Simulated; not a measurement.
Results of a calculation; reference values are marked as such.
Cn, configuration [Rn] 5f14 6d10 7s2 (a chosen configuration; the ground configuration is not known).

Level of theory: Dirac Kohn-Sham, LDA (Slater exchange, Perdew-Wang correlation), spin-unpolarised, spherical densities, point nucleus (a radial shooting solver on a logarithmic mesh with Libxc functionals).

Energy parts (eV):
total: -1292562.37
kinetic: 1892677.18
electron-nucleus: -3627022.93
Hartree: 460361.36
exchange-correlation: -18577.98

Orbitals (lengths in bohr, moments of r in powers of bohr; r(max) is where P^2 peaks):
orbital  occ.  eigenvalue (eV)      <r^2>    r(max)       <r>  small-component weight
1s1/2       2        -192819.7  0.0001387  0.005193  0.009725                2.09e-01
2s1/2       2        -39185.61   0.001974   0.03438   0.03998                5.16e-02
2p1/2       2        -37944.14   0.001281   0.02250   0.03116                5.17e-02
2p3/2       4        -27048.29   0.002434   0.03459   0.04462                3.88e-02
3s1/2       2        -10480.22    0.01311   0.09926    0.1062                1.80e-02
3p1/2       2        -9933.300    0.01151   0.09055   0.09852                1.80e-02
3p3/2       4        -7298.024    0.01752    0.1140    0.1225                1.42e-02
3d3/2       4        -6535.043    0.01281   0.08611    0.1044                1.41e-02
3d5/2       6        -6087.809    0.01433   0.09181    0.1109                1.33e-02
4s1/2       2        -2984.747    0.05910    0.2201    0.2283                7.03e-03
4p1/2       2        -2728.819    0.05762    0.2150    0.2244                6.91e-03
4p3/2       4        -1978.302    0.08190    0.2580    0.2684                5.43e-03
4d3/2       4        -1607.855    0.07770    0.2439    0.2597                5.20e-03
4d5/2       6        -1487.578    0.08455    0.2549    0.2713                4.90e-03
4f5/2       6        -1000.984    0.07240    0.2081    0.2505                4.55e-03
4f7/2       8        -965.6136    0.07540    0.2128    0.2559                4.42e-03
5s1/2       2        -770.0864     0.2285    0.4386    0.4516                2.67e-03
5p1/2       2        -658.1188     0.2383    0.4436    0.4602                2.54e-03
5p3/2       4        -442.5437     0.3358    0.5246    0.5469                1.94e-03
5d3/2       4        -287.6222     0.3794    0.5422    0.5785                1.70e-03
5d5/2       6        -257.3884     0.4138    0.5650    0.6044                1.58e-03
5f5/2       6         -75.0517     0.5761    0.6086    0.7036                1.14e-03
5f7/2       8         -68.7308     0.6049    0.6213    0.7208                1.09e-03
6s1/2       2        -136.6422     0.9549    0.8707    0.9257                7.87e-04
6p1/2       2         -97.0523      1.101    0.9169    0.9920                6.85e-04
6p3/2       4         -52.6427      1.703     1.114     1.232                4.51e-04
6d3/2       4         -10.3400      3.245     1.346     1.667                2.47e-04
6d5/2       6          -7.1455      3.951     1.436     1.829                2.06e-04
7s1/2       2          -9.7672      6.774     2.063     2.442                1.08e-04

The highest occupied level is 6d5/2 at -7.145 eV. Summed over all electrons, <r^2> = 78.42 bohr^2, which gives a Langevin (diamagnetic) susceptibility term of -62.1 x 10^-6 cm^3/mol.

Timing: the calculation behind this took 0.28 s on one thread (processor not recorded).
